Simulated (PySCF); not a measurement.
Lowest triplet excitation (TDA) (eV) of eight silicon and germanium compounds: TDA-PBE beside TDA-LC-ωPBE, computed with PySCF for isolated molecules in the bases named; differences from unrounded values. The eight are the first of their class met in an unordered collection, after screening for sound electronic states; none was chosen by its value. Each molecule has one DFT geometry for both levels.

```csv
molecule,basis,TDA-LC-ωPBE,TDA-PBE,difference
"C3H10OSi2, SMILES CC(=O)[SiH2]C[SiH3]",def2-SVPD,2.88,2.77,-0.10
"C₄H₁₁FSi, SMILES CCC[C@@H](F)[SiH3]",def2-SVPD,7.50,?,?
"C3H9NSi2, SMILES [Si@H](C#C)(C)N[SiH3]",def2-SVPD,4.79,4.75,-0.04
"CH5FGeO, SMILES C[O][GeH2][F]",def2-SVPD,7.37,5.96,-1.41
"C₃H₆FNSi, SMILES F[C@H]1C([SiH3])=NC1",def2-SVPD,3.73,3.41,-0.32
"C₄H₁₁NSi, SMILES C[SiH2]N=C(C)C",def2-SVPD,3.71,3.46,-0.25
"C3H5FOSi, SMILES F[SiH2]C1=COC1",def2-SVPD,3.68,?,?
"CH8ClNSi3, SMILES N[Si@@]1(Cl)C[SiH2][SiH2]1",def2-SVPD,5.00,?,?
```

Problem. Fill in the missing entries. (The exact figures need the calculation; the answer reports its results.)

Solution. 
- C₄H₁₁FSi, SMILES CCC[C@@H](F)[SiH3], TDA-PBE: 6.40
- C₄H₁₁FSi, SMILES CCC[C@@H](F)[SiH3], difference: -1.10
- CH8ClNSi3, SMILES N[Si@@]1(Cl)C[SiH2][SiH2]1, TDA-PBE: 4.57
- CH8ClNSi3, SMILES N[Si@@]1(Cl)C[SiH2][SiH2]1, difference: -0.44
- C3H5FOSi, SMILES F[SiH2]C1=COC1, TDA-PBE: 3.85
- C3H5FOSi, SMILES F[SiH2]C1=COC1, difference: 0.17

TDA-PBE lies below TDA-LC-ωPBE in 7 and above it in 1 of the eight; the mean signed difference is -0.44 and the largest -1.41 eV.
